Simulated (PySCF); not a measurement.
Work out the structure from these simulated measurements.

Formula: C2H7ClSi.

- Dipole: 1.91 D [CAM-B3LYP/def2-SVPD]
- Rotational structure: rotational constants A, B, C: 5.276, 3.278, 2.292 GHz [GFN2-xTB]
- XPS: Si2p3/2 107.3, Cl2p3/2 205.8, C1s 290.3 (×2), Si1s 1847.2, Cl1s 2828.4 eV [ΔSCF SCAN, pcX-2 on the ionised atom, pcseg-1 elsewhere, spin-free X2C, 2p3/2 from a spin–orbit splitting computed afterwards within the 2p shell]
- Polarisability: 64.4 au [CAM-B3LYP/def2-SVPD]
- Triplet: lowest triplet excitation (Tamm–Dancoff): 7.73 eV [TDA CAM-B3LYP/def2-SVPD]
- UV, strongest line: among the 8 lowest singlet transitions: S8 at 9.18 eV (135 nm, f = 0.139) [TDDFT CAM-B3LYP/def2-SVPD]
- UV, first state: lowest singlet excitation: 8.09 eV (153 nm, f = 0.005) [TDDFT CAM-B3LYP/def2-SVPD]

Gas-phase values; electronic properties from PySCF, density fitting. Levels stand in brackets. Isolated species at its GFN2-xTB geometry, gas phase.

Question: Give a SMILES that accounts for the data.

Answer: Numbering: `[CH3:1][SiH:2]([CH3:3])[Cl:4]`. Its formula, C2H7ClSi, gives 0 degrees of unsaturation, so no ring and no π bond. The core levels belong to: Si2p3/2 107.3 eV, chlorine-bound silicon [Si2]; Cl2p3/2 205.8 eV, silicon-bound chlorine [Cl4]; C1s 290.3 eV, Si-methyl carbon [C1/C3]; Si1s 1847.2 eV, chlorine-bound silicon [Si2]; Cl1s 2828.4 eV, silicon-bound chlorine [Cl4]. The optimised geometry has point group Cs and is an asymmetric top. Structure: `C[SiH](C)Cl` (chlorodimethylsilane). Computed isomers that give other values at the same levels: `CC[SiH2]Cl` (rotational constant A: 14.323 GHz; this holds for the one conformer computed). The assignments are read from this structure; whether some other isomer fits the data as well wasn't checked.

Cost: 3 timed runs behind this (inputs of 11 atoms) took 10 to 32 s of wall time each, on one thread (processor not recorded). Among them: TDDFT B3LYP/def2-SVPD, 10 s; TDDFT CAM-B3LYP/def2-SVPD, 24 s. This isn't a like-for-like benchmark.
